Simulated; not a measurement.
Consider the substitution at a C–In bond: `N[CH2][InH2]` + CH₃SH → `CSCN` + `[InH3]`.

Gas-phase electronic energies from the program, PBE0-D4/def2-TZVP geometries. CBS: MP2 limit from def2 TZ/QZ plus the TZ coupled-cluster correction, frozen cores. This one scheme is used for every species. DFT in def2-TZVPP. B3LYP here is the variant with VWN-RPA as its local correlation; programs differ in this. HSE06 is defined as in plane-wave codes. def2 core potentials past Kr. For In outer-core shells are correlated without core-valence functions, which leaves a few kJ/mol of doubt a bond. One conformer a species, not always the lowest.

| level | ΔE (kJ/mol) | difference from CCSD(T)/CBS |
| --- | --- | --- |
| PBE-D4 | -12.8 | -10.9 |
| r2SCAN-D4 | -13.5 | -11.6 |
| B3LYP-D4 | -10.2 | -8.3 |
| r2SCAN0-D4 | -13.0 | -11.1 |
| PBE | -9.9 | -8.0 |
| HSE06 | -9.8 | -7.9 |
| MP2/def2-SVP | -11.9 | -10.0 |
| MP2/def2-TZVPP | -1.9 | 0.0 |
| SCS-MP2/def2-QZVPP | -1.3 | 0.6 |
| MP2/CBS(def2) | -0.3 | 1.6 |
| CCSD(T)/CBS | -1.9 | 0 |

Largest T1 diagnostic among the species: 0.014.

Leaving LDA and LC-ωPBE aside and taking each functional with its dispersion term where it has one, the values, not all of them listed here, spread over 15.9 kJ/mol, from B97M-V to B2PLYP. LDA lies −9.5 kJ/mol from PBE without D4. The D4 term adds −4.4 kJ/mol with B3LYP and −2.4 kJ/mol with PBE0; it sums over pairs of atoms, weighted by their polarisabilities, and B3LYP, whose exchange is more repulsive, gets the larger term. At CCSD(T), def2-SVP lies −9.6 kJ/mol from the extrapolated value and def2-TZVPP −1.6 kJ/mol.

CCSD(T)/CBS has its own doubt, a few kJ/mol and more with outer-core shells, so smaller differences from it don't rank the levels.

Wall times of runs on species here (4 to 11 atoms): PBE0-D4/def2-TZVPP single point (4 runs), 0.35 to 4 s each; PBE0-D4/def2-TZVP vibrational analysis (4 runs), 7.5 s to 3.2 min each. They ran on 2 to 4 threads of various AMD EPYC, Arm Neoverse and Intel Xeon processors (where recorded). Some hosts were shared, so the times are rough. The program was a development build.
